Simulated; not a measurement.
Reactions of AlFH4Si, SMILES `F[SiH2][AlH2]`.

Isolated molecules relaxed with PBE0-D4/def2-TZVP; ΔE leaves out vibrations. CBS: MP2 limit from def2 TZ/QZ plus the TZ coupled-cluster correction, frozen cores. This one scheme is used for every species. Double bonds are as drawn, so ΔE can hold a change between cis and trans. Functionals use def2-TZVPP. B3LYP here is the variant with VWN-RPA as its local correlation; programs differ in this. def2 core potentials past Kr. For Ge, Sb outer-core shells are correlated without core-valence functions, which leaves a few kJ/mol of doubt a bond. Scalar relativity is left out up to krypton. Each species was taken in one conformer, which may not be the lowest. Close contacts that the SMILES don't draw, and that count in the energies: S···Al 2.52 Å in `[AlH2][SiH2]CS[SiH3]`.

```
                                                                                     reaction  PBE-D4 (eV)  B2PLYP (eV)  B3LYP-D4 (eV)  CCSD(T)/CBS(def2) (eV)
                            `F[SiH2][AlH2]` + `C=CCS[SiH3]` → `[AlH2][SiH2]CS[SiH3]` + `C=CF`         1.07         1.41           1.32                    1.37
                `F[SiH2][AlH2]` + `C/C(O)=[N]\[SbH2]` → `C/C(O)=[N]\[AlH2]` + `F[SiH2][SbH2]`        -1.50        -1.62          -1.59                   -1.55
`F[SiH2][AlH2]` + `[OH][Ge]([OH])([SiH3])[Cl]` → `F[SiH2][AlH][Cl]` + `[OH][GeH]([OH])[SiH3]`        -0.69        -0.72          -0.68                   -0.73
                                     `F[SiH2][AlH2]` + `BCBN` → `F[SiH3]` + `B[CH]([AlH2])BN`        -0.67        -0.65          -0.62                   -0.70
                    `F[SiH2][AlH2]` + `O/C(S)=[CH]\[GeH3]` → `F[SiH2][AlH][GeH3]` + `C=C(O)S`        -0.48        -0.38          -0.41                   -0.39
```

Largest T1 diagnostic: 0.015, for `C/C(O)=[N]\[SbH2]`.

Wall-clock times of runs on species here (5 to 14 atoms): PBE-D4/def2-TZVPP single point (16 runs), 0.65 to 4.8 s each; PBE0-D4/def2-TZVPP single point (16 runs), 0.55 to 7.5 s each; B3LYP-D4/def2-TZVPP single point (16 runs), 0.85 to 11 s each; PBE0-D4/def2-TZVP relaxation (16 runs), 2.8 to 85 s each; PBE0-D4/def2-TZVP vibrational analysis (12 runs), 7.5 s to 7.9 min each; CCSD(T)/def2-TZVPP single point (16 runs), 1.4 s to 20 min each. They ran on 2 to 4 threads of various AMD EPYC, Arm Neoverse and Intel Xeon processors (where recorded). Some hosts were shared, and the program was a development build.
